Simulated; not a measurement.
Someone proposes this structure and relaxes it. W(O)2Cl2 (intended: bonds W1–O2, W1–O3, W1–Cl4, W1–Cl5), every atom displaced at random, sigma 0.30 A.

```xyz
5

W     -0.2698     0.1568     0.5842
O      1.3069    -0.4326    -1.0749
O      1.1419     0.2965     1.7619
Cl    -0.5305     1.5402    -0.8620
Cl    -1.6484    -1.5609    -0.4091
```
Charge 0, spin multiplicity 3.

Task: Does this structure survive relaxation with PBE0/def2-TZVP with def2 ECPs, unrestricted as run, and what comes out?

Result: After 12 energy evaluations the energy has fallen by 90.6 kcal/mol and the intended bonds are there. The end point (C1): minimum.

Final geometry:
```xyz
5

W     -0.0759    -0.0851     0.2182
O      1.2549    -0.1572    -1.1334
O      0.6638     0.1252     1.7144
Cl    -0.2508     1.8687    -0.9385
Cl    -1.5918    -1.7515     0.1393
```

At the end point <S²> = 2.01. Spin–orbit coupling is left out, which matters for heavy atoms. The multiplicity was held at 3; other spin states were not compared, and one may lie lower. Bonds are judged by distance (1.2 times the sum of covalent radii, 1.32 for bridging hydrogen, 1.5 where pieces are held stiffly; atoms across a flat four-ring of two O, N, S or halogen bridges, and doubly bridged s-block atoms, are not joined).
